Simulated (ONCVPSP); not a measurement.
## Ag: ONCV pseudisation with PBE, scalar-relativistic reference atom.

ONCVPSP 4.0.1 input, shortened (lines: element, Z, core and valence counts, functional; n l f; lmax; l rc ep ncon nbas qcut; lloc lpopt rc5 dvloc0; l nproj debl; icmod fcfact rcfact), PBE, scalar-relativistic:

```
  Ag 47.00    8    2        4      upf
    1    0    2.00
    2    0    2.00
    2    1    6.00
    3    0    2.00
    3    1    6.00
    3    2   10.00
    4    0    2.00
    4    1    6.00
    4    2   10.00
    5    0    1.00
    2
    0    2.40    0.00    3    6    2.20
    1    1.80    0.11    4    8    4.40
    2    1.90    0.00    4    9    9.70
    4    5    1.45    0.00
    0    2    0.70
    1    2    2.30
    2    3    3.60
    3    3.75    1.40
```

All-electron outer shells of the reference configuration (PBE, scalar-relativistic, ld1.x):

| shell | level (eV) | outermost node (bohr) | outermost maximum (bohr) |
| --- | --- | --- | --- |
| 4p | -58.57 | 0.44 | 0.87 |
| 4d | -7.44 | 0.43 | 1.04 |
| 5s | -4.40 | 1.11 | 2.49 |

(1) Does this generation succeed?

Results:

(1) No. ONCVPSP 4.0.1 stopped with "optimize: ERROR ps0norm > uunorm, code will stop": the continuity conditions at rc already need more norm inside rc than the all-electron wave has, so norm conservation cannot be met. It happened in the p channel.

Run time: the ONCVPSP run behind this lasted 0.66 s of wall time on one thread (processor not recorded).
